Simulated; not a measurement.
**Molecular dynamics of LiH12ClO6**

Input file:

```yaml
accuracy: low
crystal:
  lattice:
    - [6.628223, 0.0, 0.0]
    - [0.0, 6.628223, 0.0]
    - [0.0, 0.0, 6.628223]
  atoms:
    - { symbol: O, position: [0.59741681, 0.93387155, 0.37816143] }
    - { symbol: H, position: [0.73558105, 0.98082824, 0.34880426] }
    - { symbol: H, position: [0.62161834, 0.83498489, 0.48968545] }
    - { symbol: O, position: [0.27906464, 0.82352645, 0.15143692] }
    - { symbol: H, position: [0.40551884, 0.86590208, 0.22165085] }
    - { symbol: H, position: [0.17062701, 0.89187369, 0.22830516] }
    - { symbol: O, position: [0.8766057, 0.16544792, 0.98606542] }
    - { symbol: H, position: [0.82784566, 0.26238736, 0.88446336] }
    - { symbol: H, position: [0.80774271, 0.03972831, 0.94809172] }
    - { symbol: O, position: [0.79799081, 0.40227687, 0.5635234] }
    - { symbol: H, position: [0.74501534, 0.52040645, 0.63922875] }
    - { symbol: H, position: [0.68204366, 0.35331161, 0.48722862] }
    - { symbol: O, position: [0.23896815, 0.17227899, 0.73837776] }
    - { symbol: H, position: [0.35833346, 0.08909564, 0.76495369] }
    - { symbol: H, position: [0.14374117, 0.14566016, 0.85031941] }
    - { symbol: O, position: [0.02040876, 0.0513247, 0.37923134] }
    - { symbol: H, position: [0.08194406, 0.10005927, 0.50602467] }
    - { symbol: H, position: [-0.00273601, 0.17261034, 0.299058] }
    - { symbol: Li, position: [0.32745376, 0.6787593, 0.92466252] }
    - { symbol: Cl, position: [0.64157278, 0.74357818, 0.8300297] }
basis:
  ecutwfc: 420.0
kpoints:
  mp_grid: { grid: [1, 1, 1] }
hamiltonian:
  xc: pbe
scf:
  occupations: { method: fermi_dirac, width: 0.02 }
  lower_state_search: "off"
md:
  timestep: 0.75
  n_steps: 300
  ensemble: nvt_langevin
  temperature: 1000.0
  initial_velocities: maxwell_boltzmann
  seed: 291279
  friction: 0.02
```

Command:

```bash
$ dft run input.yaml --threads 1 --pin off --max-ram 3072MiB --backend cpu --events-out ev --progress --plain --runs-dir out
```

It starts from a partly relaxed structure (largest force component 0.75 eV/Å).

Output, in part (step lines):

```
md step     0: t =     0.00 fs  T =   950.0 K  F+E_penalty+E_count = -4884.89157857 eV  E_kin = 2.455940 eV  (8 SCF iters)
md step     1: t =     0.75 fs  T =   888.6 K  F+E_penalty+E_count = -4884.83566521 eV  E_kin = 2.297279 eV  (8 SCF iters)
md step     2: t =     1.50 fs  T =   808.3 K  F+E_penalty+E_count = -4884.67942920 eV  E_kin = 2.089709 eV  (8 SCF iters)
md step     3: t =     2.25 fs  T =   766.7 K  F+E_penalty+E_count = -4884.54632713 eV  E_kin = 1.981944 eV  (8 SCF iters)
md step     4: t =     3.00 fs  T =   797.8 K  F+E_penalty+E_count = -4884.46855093 eV  E_kin = 2.062440 eV  (8 SCF iters)
md step     5: t =     3.75 fs  T =   833.1 K  F+E_penalty+E_count = -4884.38905304 eV  E_kin = 2.153677 eV  (7 SCF iters)
md step     6: t =     4.50 fs  T =   839.2 K  F+E_penalty+E_count = -4884.26493890 eV  E_kin = 2.169503 eV  (7 SCF iters)
md step     7: t =     5.25 fs  T =   731.1 K  F+E_penalty+E_count = -4884.09494905 eV  E_kin = 1.890020 eV  (7 SCF iters)
[... lines left out ...]
md step   299: t =   224.25 fs  T =   940.2 K  F+E_penalty+E_count = -4882.45809399 eV  E_kin = 2.430709 eV  (8 SCF iters)
md step   300: t =   225.00 fs  T =  1022.3 K  F+E_penalty+E_count = -4882.65626067 eV  E_kin = 2.642856 eV  (8 SCF iters)
```

The steps, from the saved trajectory:

| time (fs) | T (K) | potential energy less start (eV) |
| --- | --- | --- |
| 0.0 | 950 | 0.000 |
| 7.5 | 605 | 1.098 |
| 15.0 | 542 | 1.774 |
| 22.5 | 755 | 1.265 |
| 30.0 | 699 | 1.557 |
| 37.5 | 815 | 1.557 |
| 45.0 | 675 | 1.608 |
| 52.5 | 742 | 1.803 |
| 60.0 | 976 | 1.697 |
| 67.5 | 1011 | 1.618 |
| 75.0 | 626 | 1.925 |
| 82.5 | 819 | 2.122 |
| 90.0 | 1013 | 1.817 |
| 97.5 | 656 | 2.098 |
| 105.0 | 793 | 1.578 |
| 112.5 | 621 | 1.959 |
| 120.0 | 586 | 2.362 |
| 127.5 | 662 | 2.234 |
| 135.0 | 869 | 1.887 |
| 142.5 | 944 | 1.654 |
| 150.0 | 924 | 2.157 |
| 157.5 | 969 | 2.494 |
| 165.0 | 925 | 2.471 |
| 172.5 | 936 | 2.449 |
| 180.0 | 1200 | 2.224 |
| 187.5 | 1231 | 2.301 |
| 195.0 | 959 | 2.458 |
| 202.5 | 914 | 2.230 |
| 210.0 | 957 | 2.644 |
| 217.5 | 1089 | 2.343 |
| 225.0 | 1022 | 2.235 |

The run went to its last step. A run of 0.23 ps of so small a system gives no equilibrium averages. Limits of this set-up: coarse k mesh, low accuracy level.

Mean squared displacements from the first frame to the last, about the centre of mass: O 1.00 Å², H 1.77 Å², Li 1.88 Å², Cl 0.11 Å².

Last frame:

```xyz
20
Lattice="6.6282 0.0000 0.0000 0.0000 6.6282 0.0000 0.0000 0.0000 6.6282" Properties=species:S:1:pos:R:3
O 3.749 5.462 2.497
H 4.318 6.211 2.323
H 4.318 4.838 3.152
O 1.111 4.912 1.328
H 1.366 5.647 2.024
H 0.287 5.402 1.073
O 4.225 1.290 6.783
H 3.966 2.149 7.179
H 3.570 0.751 7.188
O 5.640 3.203 2.633
H 5.755 3.239 3.558
H 6.464 3.702 2.438
O 0.662 0.933 4.875
H 1.512 1.061 5.308
H 0.307 0.049 5.172
O 0.299 0.819 1.781
H 0.277 0.867 2.878
H -0.493 1.299 1.416
Li 2.613 4.342 7.180
Cl 4.190 4.847 5.612
```

The run took 6.7 min on 1 thread of Arm Neoverse V1, with other jobs on the host, peak memory 0.35 GiB.
